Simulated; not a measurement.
Results of a calculation; reference values are marked as such.
Th60+, configuration [Ar] 3d10 4s2. Code: a radial shooting solver on a logarithmic mesh with Libxc functionals. Model: Dirac Kohn-Sham, PBE, spin-unpolarised, spherical densities, finite nucleus; Fermi nuclear charge, rms radius 5.7848 fm.

Spin-orbit splittings of the eigenvalues, e(l+1/2) - e(l-1/2), with zeta = 2 splitting/(2l+1) and mean radii in bohr:

| shell | occ. | splitting (eV) | zeta (eV) | <r> j=l-1/2 | <r> j=l+1/2 |
|---|---|---|---|---|---|
| 2p | 6 | 3451 | 2300 | 0.04734 | 0.05723 |
| 3p | 6 | 826.7 | 551.1 | 0.1400 | 0.1566 |
| 3d | 10 | 173.0 | 69.20 | 0.1348 | 0.1397 |
| 4p | 0 | 290.7 | 193.8 | 0.2885 | 0.3117 |

The run behind this took 0.07 s of wall time on one thread (processor not recorded).
